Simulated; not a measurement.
Species: Ru7+. Configuration: [Ar] 3d10 4s2 4p5.5 4d1.5 (fractional occupations, a model configuration). Calculated with a radial shooting solver on a logarithmic mesh with Libxc functionals: scalar-relativistic Kohn-Sham, SCAN, spin-polarised, spherical densities, finite nucleus; open shells are filled with parallel spins first (spin-orbit coupling, left out, can overturn this in heavy ions); meta-GGA in the generalised Kohn-Sham scheme; Fermi nuclear charge, rms radius 4.4809 fm.

Local quantities along the radius. ELF = 1/(1 + alpha^2) is the electron localisation function; alpha = (tau - tau_W)/tau_unif compares the Pauli kinetic energy density with that of the uniform gas (summed over spins); s = |grad rho|/(2 (3 pi^2)^(1/3) rho^(4/3)) is the reduced gradient; r v_xc is r times the local exchange-correlation potential of spin up (hartree bohr, multiplicative part alone). tau is taken from the large components.

| r (bohr) | ELF | alpha | s | r v_xc |
|---|---|---|---|---|
| 0.001499 | 1.000 | 0.02202 | 0.6176 | -0.1080 |
| 0.001717 | 1.000 | 0.02216 | 0.5894 | -0.1168 |
| 0.001967 | 1.000 | 0.02244 | 0.5655 | -0.1269 |
| 0.002254 | 0.999 | 0.02288 | 0.5455 | -0.1385 |
| 0.002603 | 0.999 | 0.02354 | 0.5282 | -0.1524 |
| 0.002982 | 0.999 | 0.02439 | 0.5151 | -0.1673 |
| 0.003417 | 0.999 | 0.02549 | 0.5050 | -0.1839 |
| 0.003914 | 0.999 | 0.02690 | 0.4978 | -0.2025 |
| 0.004485 | 0.999 | 0.02869 | 0.4933 | -0.2231 |
| 0.005138 | 0.999 | 0.03098 | 0.4914 | -0.2458 |
| 0.005886 | 0.999 | 0.03389 | 0.4923 | -0.2706 |
| 0.006744 | 0.999 | 0.03763 | 0.4959 | -0.2977 |
| 0.007726 | 0.998 | 0.04248 | 0.5023 | -0.3268 |
| 0.008852 | 0.998 | 0.04886 | 0.5117 | -0.3579 |
| 0.01022 | 0.997 | 0.05797 | 0.5253 | -0.3929 |
| 0.01171 | 0.995 | 0.06981 | 0.5418 | -0.4276 |
| 0.01342 | 0.993 | 0.08631 | 0.5621 | -0.4637 |
| 0.01537 | 0.988 | 0.1099 | 0.5866 | -0.5011 |
| 0.01761 | 0.980 | 0.1442 | 0.6153 | -0.5404 |
| 0.02018 | 0.963 | 0.1958 | 0.6475 | -0.5835 |
| 0.02312 | 0.930 | 0.2743 | 0.6816 | -0.6358 |
| 0.02649 | 0.865 | 0.3948 | 0.7136 | -0.7090 |
| 0.03035 | 0.751 | 0.5764 | 0.7352 | -0.7806 |
| 0.03477 | 0.590 | 0.8341 | 0.7326 | 0.2450 |
| 0.03983 | 0.431 | 1.149 | 0.6898 | -0.9788 |
| 0.046 | 0.330 | 1.423 | 0.5905 | -0.6645 |
| 0.0527 | 0.312 | 1.484 | 0.4654 | -0.6933 |
| 0.06038 | 0.368 | 1.309 | 0.3543 | -0.6658 |
| 0.06917 | 0.486 | 1.028 | 0.2933 | -0.6875 |
| 0.07925 | 0.625 | 0.7751 | 0.2891 | -1.089 |
| 0.0908 | 0.725 | 0.6163 | 0.3275 | -1.027 |
| 0.104 | 0.768 | 0.5498 | 0.3913 | -1.084 |
| 0.1192 | 0.751 | 0.5753 | 0.4672 | -1.153 |
| 0.1365 | 0.659 | 0.7189 | 0.5384 | -1.033 |
| 0.1564 | 0.484 | 1.032 | 0.5686 | -0.8783 |
| 0.1807 | 0.325 | 1.442 | 0.5020 | -1.005 |
| 0.207 | 0.291 | 1.559 | 0.3523 | -1.028 |
| 0.2371 | 0.391 | 1.248 | 0.2306 | -0.9382 |
| 0.2717 | 0.572 | 0.8654 | 0.2105 | -1.511 |
| 0.3113 | 0.716 | 0.6294 | 0.2732 | -1.443 |
| 0.3566 | 0.776 | 0.5378 | 0.3784 | -1.469 |
| 0.4086 | 0.763 | 0.5566 | 0.5117 | -1.489 |
| 0.4681 | 0.660 | 0.7175 | 0.6649 | -1.130 |
| 0.5363 | 0.426 | 1.161 | 0.7868 | -1.891 |
| 0.6144 | 0.226 | 1.852 | 0.7511 | -0.9355 |
| 0.7039 | 0.212 | 1.928 | 0.5110 | -1.034 |
| 0.8129 | 0.428 | 1.155 | 0.3541 | -0.8696 |
| 0.9314 | 0.706 | 0.6448 | 0.4093 | -1.331 |
| 1.067 | 0.802 | 0.4974 | 0.5787 | -1.333 |
| 1.222 | 0.788 | 0.5180 | 0.8233 | -1.330 |
| 1.401 | 0.688 | 0.6735 | 1.175 | -0.9177 |
| 1.605 | 0.478 | 1.045 | 1.706 | -1.957 |
| 1.838 | 0.227 | 1.845 | 2.573 | -0.2613 |
| 2.106 | 0.067 | 3.739 | 4.056 | -0.3678 |
| 2.413 | 0.014 | 8.447 | 6.744 | -0.3045 |
| 2.765 | 0.002 | 21.27 | 11.97 | -0.2053 |
| 3.193 | 0.000 | 64.99 | 23.97 | -0.1137 |
| 3.658 | 0.000 | 221.2 | 51.02 | -0.05420 |

On this mesh the ELF has minima near r = 0.053, 0.21, 0.70 bohr, which separate the shells, and maxima near 0.10 (0.77), 0.36 (0.78), 1.1 (0.80).

Self-consistent cycle (total energy in hartree, residual of the potential): 1: -4498.483194, 2e+01; 2: -4511.928882, 1e+01; 3: -4518.685470, 1e+00; 4: -4518.720790, 7e-01; 5: -4518.749755, 6e-02; 6: -4518.749768, 3e-02; 7: -4518.749927, 7e-03; 8: -4518.749934, 2e-03; 9: -4518.749931, 7e-04; 10: -4518.749930, 2e-04; 11: -4518.749930, 7e-05; 12: -4518.749930, 4e-05; 13: -4518.749930, 2e-05; 14: -4518.749930, 6e-06; 15: -4518.749930, 2e-06.

Run time: the run behind this needed 0.3 s of wall time on one thread (processor not recorded).
